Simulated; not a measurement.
Reactions of C2H9NOSi2, SMILES `C=C[SiH2]N[SiH2]O`.

Gas-phase electronic energies from the program, PBE0-D4/def2-TZVP geometries. CCSD(T)/CBS is the MP2 limit (def2-TZVPP, def2-QZVPP) plus CCSD(T) − MP2 in def2-TZVPP, frozen cores. This one scheme is used for every species. One conformer a species, not always the lowest.

Problem. Order these by ΔE at CCSD(T)/CBS, lowest first. (Estimate.)
A. `C=C[SiH2]N[SiH2]O` + `[OH][AlH2]` → `C=C[O][AlH2]` + `O[SiH2]N[SiH3]`
B. `C=C[SiH2]N[SiH2]O` + `[SiH3][SiH2]S` → `C=C[SiH2][SiH2]S` + `O[SiH2]N[SiH3]`
C. `C=C[SiH2]N[SiH2]O` + `N[SiH2]B(O)Cl` → `N[SiH2]N[SiH2]O` + `C=C[SiH2]B(O)Cl`
D. `C=C[SiH2]N[SiH2]O` + `[BH2][AlH2]` → `O[SiH2]N[SiH2][AlH2]` + `BC=C`
E. `C=C[SiH2]N[SiH2]O` + `CC` → `CC[SiH2]O` + `C=C[SiH2]N`
F. `C=C[SiH2]N[SiH2]O` + `O[SiH](Cl)Cl` → `O[SiH2]O[SiH](Cl)Cl` + `C=C[SiH2]N`

Solution. F (-52.5 kJ/mol), D (-43.9 kJ/mol), C (-14.7 kJ/mol), B (+2.3 kJ/mol), A (+70.4 kJ/mol), E (+83.7 kJ/mol).

Largest T1 diagnostic: 0.013, for `C=C[O][AlH2]`.

Wall-clock times of runs on species here: CCSD(T)/def2-QZVPP single point (4 runs), 30 s to 4.8 min each. They ran on 2 threads of Intel Xeon Platinum 8488C (where recorded), plus one NVIDIA H100 GPU for one of the runs. Some shared hosts and GPUs; development build.
